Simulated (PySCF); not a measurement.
Someone meant to run SVWN5/6-31G* (PySCF) on isobutene (C4H8), singlet, geometry from GFN2-xTB.

Here is a job for PySCF.
```python
from pyscf import gto, scf, dft

mol = gto.Mole()
mol.atom = '''
    C    -0.003583   -0.007268    1.449531
    C    -0.000314   -0.000637    0.127043
    H    -0.002796    0.903902    2.023744
    H    -0.007186   -0.924151    2.014567
    C     0.004712    1.267277   -0.672192
    H     0.005227    2.140049   -0.024851
    H     0.885835    1.305480   -1.312337
    H    -0.873056    1.309725   -1.316663
    C    -0.001358   -1.260473   -0.684882
    H    -0.005051   -2.139692   -0.046336
    H    -0.879304   -1.292232   -1.329725
    H     0.879587   -1.296478   -1.325398
'''
mol.basis = '6-3g*'
mol.charge = 0
mol.spin = 0
mol.verbose = 4
mol.build()

mf = dft.RKS(mol)
mf.xc = 'lda,vwn'
mf.kernel()
```

Output, abridged:

```
Traceback (most recent call last):
  File "site-packages/pyscf/gto/basis/__init__.py", line 695, in load
  File "site-packages/basis_set_exchange/api.py", line 213, in get_basis
  File "site-packages/basis_set_exchange/api.py", line 84, in _get_basis_metadata
KeyError: 'Basis set 6-3g* does not exist'

During handling of the above exception, another exception occurred:

Traceback (most recent call last):
  File "input.py", line 22, in <module>
  File "site-packages/pyscf/gto/mole.py", line 2563, in build
  File "site-packages/pyscf/gto/mole.py", line 458, in format_basis
  File "site-packages/pyscf/gto/mole.py", line 493, in converter
  File "site-packages/pyscf/gto/mole.py", line 486, in load
  File "site-packages/pyscf/gto/basis/__init__.py", line 698, in load
pyscf.lib.exceptions.BasisNotFoundError: 6-3g*
```

Question: Why isn't this the intended calculation, and what should change?

Answer: The basis name is misspelt as 6-3g*. The program stops before any SCF cycle: `pyscf.lib.exceptions.BasisNotFoundError: 6-3g*`. Mend: type 6-31G*.
```diff
 '''
-mol.basis = '6-3g*'
+mol.basis = '6-31g*'
 mol.charge = 0
```
The mended run converges to -155.70305 Eh.
